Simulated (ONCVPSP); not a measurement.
**Fr (Z = 87): excitation energies, all-electron against ONCV**

Fr (Z = 87), optimised norm-conserving Vanderbilt (ONCV), made with ONCVPSP 4.0.1 (LDA (Perdew-Wang 92), fully relativistic). Core [Xe] 4f14 5d10, reference 6s2 6p6 7s0.5 7p0.5. Waves: 6s+7s: rc 3.15 bohr, ncon 4, nbas 7, qcut 3.7 1/bohr, 2 projectors; 6p+7p: rc 3.35 bohr, ncon 4, nbas 7, qcut 4.7 1/bohr, 2 projectors; d scattering state at 0.35 Ha: rc 3.45 bohr, ncon 4, nbas 9, qcut 3.3 1/bohr, 2 projectors, debl 3.9 Ha. Local part: polynomial inside 2.40 bohr (lpopt 5, dvloc0 0 Ha). Core correction: polynomial model core, fcfact 0.45.

Open shells are filled in proportion to 2j + 1.

In the d channel the program set the typed energies aside and used 0.050, 3.950 Ha (j = l + 1/2; the other j can differ).

Energies are relative to the spin-unpolarised reference configuration 6s2 6p6 7s0.5 7p0.5; without spin polarisation the order of configurations can differ from experiment.

```tsv
valence configuration	charge	ΔE all-electron (eV)	error AE − PS (meV)
6s2 6p6 7s1 7p0	0	-0.836	-0.1
6s2 6p6 7s0 7p0	+1	3.355	-0.1
6s2 6p6 7s0.5 7p0	+0.5	0.791	0.0
6s2 6p6 6d0.5 7s0.5 7p0	0	0.163	+0.1
```

Levels in the configuration 6s2 6p6 7s1 7p0:

```csv
level,all-electron (eV),pseudo (eV)
6s j=1/2,-28.493,-28.488
6p j=3/2,-11.126,-11.127
6p j=1/2,-15.748,-15.748
7s j=1/2,-2.336,-2.335
```

Note: no bound ghost flagged; GHOST(+) flagged for s at 62.1 eV.

The ONCVPSP run behind this took 12 s on one thread (processor not recorded).
